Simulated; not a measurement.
Born–Oppenheimer molecular dynamics of a periodic cell of 14 atoms, Th12HS (surface Th(111), adsorbate SH, incident energy 0.8 eV, 0° from the normal). It starts from an unrelaxed structure (largest force component 0.40 eV/Å).

All numbers below come from an electronic-structure code, DFT PBE, scalar-relativistic, plane waves, PAW. Settings: cutoff 420 eV, k mesh 2x2x1, fermi-dirac smearing 0.1 eV, no spin polarisation.

```
ensemble            : NVE (velocity Verlet)
time step           : 0.5 fs
steps asked         : 360
starting velocities : zero, but for any typed in the input
atoms held          : 1 to 4
seed                : 506369
```

Frames 1 fs apart, positions in Å.

Velocities at 15.0 fs (Å/ps):

```
Th 0.00 0.00 0.00
Th 0.00 0.00 0.00
Th 0.00 0.00 0.00
Th 0.00 0.00 0.00
Th -0.01 0.00 0.01
Th 0.01 0.00 0.00
Th 0.00 0.01 0.01
Th 0.00 0.00 -0.01
Th -0.01 0.01 -0.18
Th 0.01 0.01 -0.17
Th 0.00 0.00 -0.22
Th 0.00 -0.01 -0.15
S 0.21 -0.39 -23.06
H -6.86 12.94 -33.74
```

```xyz
14
Lattice="7.1842 0.0000 0.0000 3.5921 6.2217 0.0000 0.0000 0.0000 20.8659" Properties=species:S:1:pos:R:3 time_fs=15.0 energy_less_start_eV=-0.156 T=740
Th 1.796 1.037 1.000
Th 5.388 1.037 1.000
Th 3.592 4.148 1.000
Th 7.184 4.148 1.000
Th 0.000 2.074 3.933
Th 3.592 2.074 3.933
Th 1.796 5.185 3.933
Th 5.388 5.185 3.933
Th 0.000 0.000 6.864
Th 3.592 0.000 6.865
Th 1.796 3.111 6.864
Th 5.388 3.111 6.865
S 5.515 1.013 11.470
H 5.040 1.888 12.384
14
Lattice="7.1842 0.0000 0.0000 3.5921 6.2217 0.0000 0.0000 0.0000 20.8659" Properties=species:S:1:pos:R:3 time_fs=16.0 energy_less_start_eV=-0.171 T=751
Th 1.796 1.037 1.000
Th 5.388 1.037 1.000
Th 3.592 4.148 1.000
Th 7.184 4.148 1.000
Th 0.000 2.074 3.933
Th 3.592 2.074 3.933
Th 1.796 5.185 3.933
Th 5.388 5.185 3.933
Th 0.000 0.000 6.864
Th 3.592 0.000 6.864
Th 1.796 3.111 6.864
Th 5.388 3.111 6.865
S 5.515 1.012 11.447
H 5.033 1.901 12.350
14
Lattice="7.1842 0.0000 0.0000 3.5921 6.2217 0.0000 0.0000 0.0000 20.8659" Properties=species:S:1:pos:R:3 time_fs=17.0 energy_less_start_eV=-0.186 T=763
Th 1.796 1.037 1.000
Th 5.388 1.037 1.000
Th 3.592 4.148 1.000
Th 7.184 4.148 1.000
Th 0.000 2.074 3.933
Th 3.592 2.074 3.933
Th 1.796 5.185 3.933
Th 5.388 5.185 3.933
Th 0.000 0.000 6.864
Th 3.592 0.000 6.864
Th 1.796 3.111 6.864
Th 5.388 3.111 6.864
S 5.515 1.012 11.424
H 5.026 1.915 12.314
14
Lattice="7.1842 0.0000 0.0000 3.5921 6.2217 0.0000 0.0000 0.0000 20.8659" Properties=species:S:1:pos:R:3 time_fs=18.0 energy_less_start_eV=-0.202 T=775
Th 1.796 1.037 1.000
Th 5.388 1.037 1.000
Th 3.592 4.148 1.000
Th 7.184 4.148 1.000
Th 0.000 2.074 3.933
Th 3.592 2.074 3.933
Th 1.796 5.185 3.933
Th 5.388 5.185 3.933
Th 0.000 0.000 6.864
Th 3.592 0.000 6.864
Th 1.796 3.111 6.864
Th 5.388 3.111 6.864
S 5.515 1.012 11.400
H 5.018 1.929 12.277
14
Lattice="7.1842 0.0000 0.0000 3.5921 6.2217 0.0000 0.0000 0.0000 20.8659" Properties=species:S:1:pos:R:3 time_fs=19.0 energy_less_start_eV=-0.219 T=788
Th 1.796 1.037 1.000
Th 5.388 1.037 1.000
Th 3.592 4.148 1.000
Th 7.184 4.148 1.000
Th 0.000 2.074 3.933
Th 3.592 2.074 3.933
Th 1.796 5.185 3.933
Th 5.388 5.185 3.933
Th 0.000 0.000 6.864
Th 3.592 0.000 6.864
Th 1.796 3.111 6.863
Th 5.388 3.111 6.864
S 5.516 1.011 11.377
H 5.011 1.943 12.237
14
Lattice="7.1842 0.0000 0.0000 3.5921 6.2217 0.0000 0.0000 0.0000 20.8659" Properties=species:S:1:pos:R:3 time_fs=20.0 energy_less_start_eV=-0.237 T=802
Th 1.796 1.037 1.000
Th 5.388 1.037 1.000
Th 3.592 4.148 1.000
Th 7.184 4.148 1.000
Th 0.000 2.074 3.933
Th 3.592 2.074 3.933
Th 1.796 5.185 3.933
Th 5.388 5.185 3.933
Th 0.000 0.000 6.863
Th 3.592 0.000 6.864
Th 1.796 3.111 6.863
Th 5.388 3.111 6.864
S 5.516 1.011 11.353
H 5.005 1.956 12.194
14
Lattice="7.1842 0.0000 0.0000 3.5921 6.2217 0.0000 0.0000 0.0000 20.8659" Properties=species:S:1:pos:R:3 time_fs=21.0 energy_less_start_eV=-0.256 T=817
Th 1.796 1.037 1.000
Th 5.388 1.037 1.000
Th 3.592 4.148 1.000
Th 7.184 4.148 1.000
Th 0.000 2.074 3.933
Th 3.592 2.074 3.933
Th 1.796 5.185 3.933
Th 5.388 5.185 3.933
Th 0.000 0.000 6.863
Th 3.592 0.000 6.863
Th 1.796 3.111 6.863
Th 5.388 3.111 6.864
S 5.516 1.010 11.330
H 4.998 1.967 12.148
14
Lattice="7.1842 0.0000 0.0000 3.5921 6.2217 0.0000 0.0000 0.0000 20.8659" Properties=species:S:1:pos:R:3 time_fs=22.0 energy_less_start_eV=-0.276 T=833
Th 1.796 1.037 1.000
Th 5.388 1.037 1.000
Th 3.592 4.148 1.000
Th 7.184 4.148 1.000
Th 0.000 2.074 3.933
Th 3.592 2.074 3.933
Th 1.796 5.185 3.933
Th 5.388 5.185 3.933
Th 0.000 0.000 6.863
Th 3.592 0.000 6.863
Th 1.796 3.111 6.862
Th 5.388 3.111 6.864
S 5.516 1.010 11.306
H 4.992 1.979 12.101
14
Lattice="7.1842 0.0000 0.0000 3.5921 6.2217 0.0000 0.0000 0.0000 20.8659" Properties=species:S:1:pos:R:3 time_fs=23.0 energy_less_start_eV=-0.297 T=849
Th 1.796 1.037 1.000
Th 5.388 1.037 1.000
Th 3.592 4.148 1.000
Th 7.184 4.148 1.000
Th 0.000 2.074 3.933
Th 3.592 2.074 3.933
Th 1.796 5.185 3.933
Th 5.388 5.185 3.933
Th 0.000 0.000 6.863
Th 3.592 0.000 6.863
Th 1.796 3.111 6.862
Th 5.388 3.111 6.863
S 5.516 1.010 11.282
H 4.986 1.991 12.051
14
Lattice="7.1842 0.0000 0.0000 3.5921 6.2217 0.0000 0.0000 0.0000 20.8659" Properties=species:S:1:pos:R:3 time_fs=24.0 energy_less_start_eV=-0.318 T=865
Th 1.796 1.037 1.000
Th 5.388 1.037 1.000
Th 3.592 4.148 1.000
Th 7.184 4.148 1.000
Th 0.000 2.074 3.933
Th 3.592 2.074 3.933
Th 1.796 5.185 3.933
Th 5.388 5.185 3.933
Th 0.000 0.000 6.862
Th 3.592 0.000 6.863
Th 1.796 3.111 6.862
Th 5.388 3.111 6.863
S 5.516 1.010 11.258
H 4.980 2.003 12.000
14
Lattice="7.1842 0.0000 0.0000 3.5921 6.2217 0.0000 0.0000 0.0000 20.8659" Properties=species:S:1:pos:R:3 time_fs=25.0 energy_less_start_eV=-0.340 T=882
Th 1.796 1.037 1.000
Th 5.388 1.037 1.000
Th 3.592 4.148 1.000
Th 7.184 4.148 1.000
Th 0.000 2.074 3.933
Th 3.592 2.074 3.933
Th 1.796 5.185 3.933
Th 5.388 5.185 3.933
Th 0.000 0.000 6.862
Th 3.592 0.000 6.862
Th 1.796 3.111 6.861
Th 5.388 3.111 6.863
S 5.517 1.009 11.234
H 4.973 2.017 11.948
14
Lattice="7.1842 0.0000 0.0000 3.5921 6.2217 0.0000 0.0000 0.0000 20.8659" Properties=species:S:1:pos:R:3 time_fs=26.0 energy_less_start_eV=-0.363 T=900
Th 1.796 1.037 1.000
Th 5.388 1.037 1.000
Th 3.592 4.148 1.000
Th 7.184 4.148 1.000
Th 0.000 2.074 3.933
Th 3.592 2.074 3.933
Th 1.796 5.185 3.933
Th 5.388 5.185 3.933
Th 0.000 0.000 6.862
Th 3.592 0.000 6.862
Th 1.796 3.111 6.861
Th 5.388 3.111 6.863
S 5.517 1.009 11.210
H 4.965 2.032 11.896
```

Of the whole run (180 fs, mean temperature of the second half 2567 K): The conserved energy stayed within 0.77 meV per atom of its start (net change 0.032 meV per atom), so the integration is sound. A run of 0.18 ps of so small a system gives no equilibrium averages. Limits of this set-up: coarse k mesh, slab without dipole correction, odd electron count without spin.

The run took 46 min on 2 threads of Arm Neoverse V2, with other jobs on the host, peak memory 1.9 GiB.
